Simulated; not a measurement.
Species: the einsteinium ion Es37+. Configuration: [Kr] 4d10 4f12 5s2 5p2 (not the ground configuration).

Calculated with a radial shooting solver on a logarithmic mesh with Libxc functionals: Dirac Kohn-Sham, LDA (Slater exchange, Perdew-Zunger correlation), spin-unpolarised, spherical densities, finite nucleus; open shells are shared between the two j in proportion to 2j + 1; Fermi nuclear charge, rms radius 5.85 fm (estimated from 0.836 A^(1/3) + 0.57 fm).

Energy parts (eV):
| part | energy |
|---|---|
| total | -904743.83 |
| kinetic | 1160690.59 |
| electron-nucleus | -2301660.69 |
| Hartree | 249274.10 |
| exchange-correlation | -13047.82 |

Orbitals (lengths in bohr, moments of r in powers of bohr; r(max) is where P^2 peaks; r(90%) holds 90 % of the orbital's charge):
orbital      occ.  eigenvalue (eV)      <r>  r(90%)    r(max)      <r^2>
1s1/2           2        -139793.7  0.01221  0.0228  0.007073  0.0002118
2s1/2           2        -27912.39  0.05033  0.0802   0.04328   0.003077
2p1/2           2        -27076.15  0.04025  0.0689   0.03013   0.002077
2p3/2           4        -21530.13  0.05147  0.0838   0.04002   0.003232
3s1/2           2        -8143.638   0.1313   0.194    0.1226    0.01991
3p1/2           2        -7753.022   0.1227   0.186    0.1128    0.01770
3p3/2           4        -6444.795   0.1426   0.214    0.1322    0.02366
3d3/2           4        -5827.223   0.1223   0.190    0.1009    0.01755
3d5/2           6        -5573.072   0.1281   0.198    0.1060    0.01911
4s1/2           2        -3032.399   0.2799   0.400    0.2698    0.08857
4p1/2           2        -2850.601   0.2762   0.400    0.2646    0.08696
4p3/2           4        -2481.775   0.3121   0.449    0.3001     0.1106
4d3/2           4        -2193.868   0.3037   0.447    0.2857     0.1060
4d5/2           6        -2126.202   0.3137   0.461    0.2953     0.1128
4f5/2     5.14286        -1751.770   0.2915   0.442    0.2435    0.09766
4f7/2     6.85714        -1732.228   0.2960   0.448    0.2475     0.1005
5s1/2           2        -1494.610   0.5264   0.733    0.5247     0.3091
5p1/2    0.666667        -1412.931   0.5329   0.747    0.5301     0.3180
5p3/2     1.33333        -1286.952   0.5841   0.815    0.5861     0.3816

The highest occupied level is 5p3/2 at -1287.0 eV. The density falls to 0.001 e/bohr^3 at r = 1.24 bohr. The electron density at the nucleus is 1.116e+07 e/bohr^3.

Run time: the run behind this needed 0.13 s on one thread (processor not recorded).
